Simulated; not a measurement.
Ac LXVI, 24 electrons, occupied as [Ar] 3d6 (the NIST ground configuration).

Method: Dirac Kohn-Sham, PBE, spin-unpolarised, spherical densities, point nucleus; open shells are shared between the two j in proportion to 2j + 1; computed with a radial shooting solver on a logarithmic mesh with Libxc functionals.

Energy parts (hartree):
| part | energy |
|---|---|
| total | -21539.2841 |
| kinetic | 26679.0652 |
| electron-nucleus | -50753.4611 |
| Hartree | 2810.3746 |
| exchange-correlation | -275.2629 |

Orbitals (lengths in bohr, moments of r in powers of bohr; <r^-3> diverges for s and p1/2; r(max) is where P^2 peaks):
| orbital | occ. | eigenvalue (hartree) | <r^-3> | <r^4> | r(max) |
|---|---|---|---|---|---|
| 1s1/2 | 2 | -4099.766 | - | 2.325e-07 | 0.008599 |
| 2s1/2 | 2 | -891.5668 | - | 0.00003140 | 0.05089 |
| 2p1/2 | 2 | -866.0465 | - | 0.00001810 | 0.03662 |
| 2p3/2 | 4 | -745.4078 | 31680 | 0.00003221 | 0.04511 |
| 3s1/2 | 2 | -332.7756 | - | 0.0009714 | 0.1407 |
| 3p1/2 | 2 | -322.1799 | - | 0.0008120 | 0.1302 |
| 3p3/2 | 4 | -292.0581 | 8558 | 0.001194 | 0.1460 |
| 3d3/2 | 2.4 | -276.7003 | 1536 | 0.0007167 | 0.1116 |
| 3d5/2 | 3.6 | -270.2383 | 1207 | 0.0008010 | 0.1158 |
| 4s1/2 | 0 | -170.3043 | - | 0.01210 | 0.2890 |
| 4p1/2 | 0 | -165.6781 | - | 0.01141 | 0.2820 |
| 4p3/2 | 0 | -154.5279 | 3286 | 0.01507 | 0.3053 |

The highest occupied level is 3d5/2 at -7353.6 eV. Summed over all electrons, <r^2> = 0.3676 bohr^2, which gives a Langevin (diamagnetic) susceptibility term of -0.291 x 10^-6 cm^3/mol.

Cost: the calculation behind this took 0.11 s on one thread (processor not recorded).
